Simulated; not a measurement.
Values are calculated unless marked as measured or tabulated.
Q: These are the eigenvalues of the occupied orbitals of an atom or ion with whole-number occupations (Ry). Code: a radial shooting solver on a logarithmic mesh with Libxc functionals. Model: Dirac Kohn-Sham, RPBE, spin-unpolarised, spherical densities, finite nucleus; Fermi nuclear charge, rms radius of each element as measured or else 0.836 A^(1/3) + 0.57 fm.

1s1/2: -13392.77
2s1/2: -2697.499
2p1/2: -2626.952
2p3/2: -1907.836
3s1/2: -719.4820
3p1/2: -684.8843
3p3/2: -511.7995
3d3/2: -457.2825
3d5/2: -427.0126
4s1/2: -203.8695
4p1/2: -186.9981
4p3/2: -138.0744
4d3/2: -111.7181
4d5/2: -103.6584
4f5/2: -69.02802
4f7/2: -66.67597
5s1/2: -52.52575
5p1/2: -45.06848
5p3/2: -31.30854
5d3/2: -20.41890
5d5/2: -18.44775
6s1/2: -10.03545
6p1/2: -7.42196
5f5/2: -5.73836
5f7/2: -5.34151
6p3/2: -4.65876
6d3/2: -1.69991
7s1/2: -1.49022
6d5/2: -1.47425
6f5/2: -0.04426

Which element is it, and in what charge state? The configuration may be excited. Open shells, if any, fill j = l - 1/2 first.

A: Z = 110, darmstadtium, charge 0: Ds in [Hg] 5f14 6p4 6d9 7s1 6f2. The list shows which subshells hold electrons but not how many an open one holds; the 1s level, -6696.4 hartree, gives Z - s = 115.7 by -(Z - s)^2/2, which with screening and relativity narrows Z to a few neighbours, and the depths of the outer levels then fix element, charge and occupations together.

Run time: the calculation behind this took 0.27 s of wall time on one thread (processor not recorded).
